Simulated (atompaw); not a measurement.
tin PAW (atompaw): all-electron and pseudo phase curves

tin (Sn), PAW, made with atompaw 4.2.0.5 (PBEsol, scalar-relativistic). Core [Kr], reference 4d10 5s2 5p2. Waves: 5s (bound): rc 1.95 bohr; 5s channel at 0.6 Ry: rc 1.95 bohr; 5p (bound): rc 2.70 bohr; 5p channel at 0.75 Ry: rc 2.70 bohr; 4d (bound): rc 2.70 bohr; 4d channel at -1.25 Ry: rc 1.75 bohr. Local part: bessel scheme, radius 2.30 bohr. Core correction: smooth core density matched at 1.95 bohr. Augmentation charge: besselshape compensation charge, radius 2.60 bohr; PAW radius 2.70 bohr; waves and projectors: custom rrkj gramschmidtortho.

The phase is arctan(r·u′/u) with u = r·R(r), unwrapped; energies in Ry, scanned from -4 to 5 Ry. A pole is an energy at which the radial function vanishes at the test radius. The pseudo phase is shifted by a multiple of π to meet the all-electron one at the reference energy, and phase errors are pseudo minus all-electron; the curves can meet again beyond the range given. Levels narrower than the energy grid can be missing from the lists of poles.

```tsv
channel	radius (bohr)	reference energy (Ry)	poles, all-electron	poles, pseudo	unbroken range about the reference energy with phases within 0.05 rad	phase error 1 Ry above the reference energy (rad)
s	2.71	-0.78	0.35	0.35	the whole range	+0.000
p	2.71	-0.27	1.53	1.53	below 3.8	+0.000
d	2.71	-1.90	-1.84, 3.66	-1.84, 4.56	below 0.7	+0.000
```

Note: ghost state, extra bound levels that the all-electron valence spectrum of the same l lacks: s at -72.2 eV. A true bound ghost makes a file unfit for plane-wave use.

Phases in the d channel:

```tsv
E (Ry)	all-electron	pseudo
-4.00	1.383	1.383
-3.52	1.368	1.369
-3.04	1.349	1.349
-2.56	1.316	1.316
-2.08	1.164	1.165
-1.60	-1.760	-1.760
-1.12	-1.839	-1.839
-0.64	-1.903	-1.903
-0.16	-1.996	-1.994
0.32	-2.173	-2.161
0.80	-2.618	-2.554
1.28	-3.618	-3.448
1.76	-4.248	-4.137
2.24	-4.481	-4.407
2.72	-4.594	-4.532
3.20	-4.663	-4.605
3.68	-4.714	-4.653
4.16	-4.756	-4.689
4.64	-4.797	-4.717
```

Run time: the atompaw run behind this needed 4.2 s of wall time on one thread (processor not recorded).
